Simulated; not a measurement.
CoC₃NO₄⁺, that is Co(NO)(CO)3 with one electron fewer. Charge 1, multiplicity 2. Geometry r2SCAN-D4/def2-SVP, that of the neutral singlet; atoms count from 1.

```csv
atom,x (Å),y (Å),z (Å)
Co1,0.0225,0.1630,-0.0125
N2,0.2562,1.7867,-0.1248
O3,0.4218,2.9253,-0.2008
C4,-1.6481,-0.3905,-0.3484
O5,-2.7246,-0.7201,-0.5684
C6,0.3781,-0.5390,1.5968
O7,0.6130,-0.9626,2.6368
C8,1.0169,-0.8259,-1.1274
O9,1.6642,-1.4368,-1.8512
```

The charge 1 doublet is spin-contaminated (final ⟨S²⟩ up to 1.01, 0.75 for a pure state).

Estimate the Mulliken populations from the PBE0/def2-TZVP orbitals of the program.


```tsv
atom	charge (e)	spin (α − β)	d electrons
Co1	0.47	1.29	7.51
N2	0.16	-0.27	–
O3	0.04	-0.10	–
C4	0.05	0.01	–
O5	0.06	0.03	–
C6	0.05	0.01	–
O7	0.06	0.02	–
C8	0.06	0.04	–
O9	0.05	-0.02	–
```
Mulliken values depend strongly on the basis.

Where does the spin sit?

Summed by element: Co 1.29, N -0.27, O -0.08, C 0.05, of 1 unpaired in all. Largest on single atoms: Co1 1.29, N2 -0.27, O3 -0.10.

And the Mayer bond orders between heavy atoms (over 0.3)?

Co1–N2 1.18 (1.64 Å); Co1–C4 0.75 (1.79 Å); Co1–C6 0.76 (1.79 Å); Co1–C8 0.82 (1.79 Å); N2–O3 2.02 (1.15 Å); C4–O5 2.45 (1.15 Å); C6–O7 2.45 (1.15 Å); C8–O9 2.44 (1.15 Å).
